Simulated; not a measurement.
Ts I, configuration [Rn] 5f14 6d10 7s2 7p5 (a chosen configuration; the ground configuration is not known).

Method: non-relativistic Kohn-Sham, TPSS, spin-polarised, spherical densities, point nucleus; open shells are filled with parallel spins first (spin-orbit coupling, left out, can overturn this in heavy ions); meta-GGA in the generalised Kohn-Sham scheme; relativity is left out, which matters for an element this heavy; computed with a radial shooting solver on a logarithmic mesh with Libxc functionals.

Energy parts (hartree):
part                        energy
total                  -45404.7653
kinetic                 45397.7501
electron-nucleus      -107455.9382
Hartree                 17295.0174
exchange-correlation     -641.5946

Orbitals (lengths in bohr, moments of r in powers of bohr; <r^-3> diverges for s and p1/2; r(max) is where P^2 peaks; r(90%) holds 90 % of the orbital's charge):
orbital,occ.,eigenvalue (hartree),<r^-3>,r(max),r(90%),<r^4>
1s up,1,-6084.065,-,0.008574,0.0229,1.242e-07
1s down,1,-6084.065,-,0.008574,0.0229,1.242e-07
2s up,1,-1108.698,-,0.04609,0.0819,0.00001872
2s down,1,-1108.698,-,0.04609,0.0819,0.00001872
2p up,3,-1080.733,59500,0.03558,0.0725,0.00001146
2p down,3,-1080.733,59500,0.03558,0.0725,0.00001146
3s up,1,-303.9430,-,0.1228,0.190,0.0005597
3s down,1,-303.9428,-,0.1228,0.190,0.0005596
3p up,3,-289.5731,14150,0.1145,0.183,0.0004746
3p down,3,-289.5729,14150,0.1145,0.183,0.0004746
3d up,5,-262.7947,2640,0.08844,0.163,0.0002888
3d down,5,-262.7945,2640,0.08844,0.163,0.0002888
4s up,1,-88.65043,-,0.2597,0.380,0.009135
4s down,1,-88.65019,-,0.2597,0.380,0.009135
4p up,3,-81.47423,4094,0.2550,0.379,0.008968
4p down,3,-81.47395,4094,0.2550,0.379,0.008968
4d up,5,-67.99588,722.4,0.2409,0.374,0.008318
4d down,5,-67.99558,722.4,0.2409,0.374,0.008318
4f up,7,-48.98037,208.5,0.1963,0.352,0.006429
4f down,7,-48.98009,208.5,0.1963,0.352,0.006429
5s up,1,-23.27570,-,0.5031,0.723,0.1223
5s down,1,-23.27529,-,0.5031,0.723,0.1222
5p up,3,-20.04658,1194,0.5091,0.742,0.1347
5p down,3,-20.04612,1194,0.5091,0.742,0.1347
5d up,5,-14.14188,192.2,0.5206,0.786,0.1674
5d down,5,-14.14129,192.2,0.5206,0.786,0.1674
5f up,7,-6.43389,44.77,0.5405,0.892,0.2732
5f down,7,-6.43299,44.77,0.5405,0.892,0.2731
6s up,1,-4.55005,-,0.9855,1.45,2.003
6s down,1,-4.54832,-,0.9857,1.45,2.002
6p up,3,-3.38677,266.4,1.033,1.56,2.636
6p down,3,-3.38508,266.3,1.033,1.56,2.632
6d up,5,-1.45930,32.96,1.164,1.90,5.723
6d down,5,-1.45634,33.04,1.164,1.89,5.662
7s up,1,-0.50300,-,2.200,3.56,69.78
7s down,1,-0.48280,-,2.191,3.56,69.97
7p up,3,-0.24702,29.54,2.510,4.30,150.5
7p down,2,-0.22680,29.40,2.514,4.35,158.2

The highest occupied level is 7p down at -6.172 eV. The density falls to 0.001 e/bohr^3 at r = 4.97 bohr. Spin moment in Bohr magnetons: 1. Summed over all electrons, <r^2> = 107.4 bohr^2, which gives a Langevin (diamagnetic) susceptibility term of -85.1 x 10^-6 cm^3/mol. The spin density at the nucleus is -0.4950 e/bohr^3 (1s -0.0164, 2s 0.0092, 3s 0.0153, 4s 0.0087, 5s 0.0294, 6s 0.1100, 7s -0.6512).

Run time: the calculation behind this needed 2.7 s of wall time on one thread (processor not recorded).
